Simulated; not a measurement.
Kinetic energies: the exact non-interacting value of the Kohn-Sham orbitals and orbital-free approximations, as 100 (|E| - |E exact|)/|E exact|, negative where the magnitude is too small. Species: Si3+ [Ne] 3s1; Be+ [He] 2s1. Calculated with a radial shooting solver on a logarithmic mesh with Libxc functionals: non-relativistic Kohn-Sham, r2SCAN, spin-polarised, spherical densities, point nucleus; meta-GGA in the generalised Kohn-Sham scheme. Every spin shell is full or empty, so the densities are truly spherical. Functionals are evaluated on that one density, not self-consistently.

functional          Si3+      Be+
exact (hartree)  286.874  14.2814
Thomas-Fermi       -7.50    -9.91
von Weizsacker    -36.10    -4.05
TF + vW/5          +5.28    +9.28
LC94               +0.24    +0.54
revAPBEK           +0.76    +1.33
Thakkar            +0.08    +0.77
PG1               +26.79   +49.62
DePristo-Kress     +0.15    0.00

Of two timed runs behind this, the shorter took 0.16 s of wall time and the longer 0.19 s, on one thread (processor not recorded).
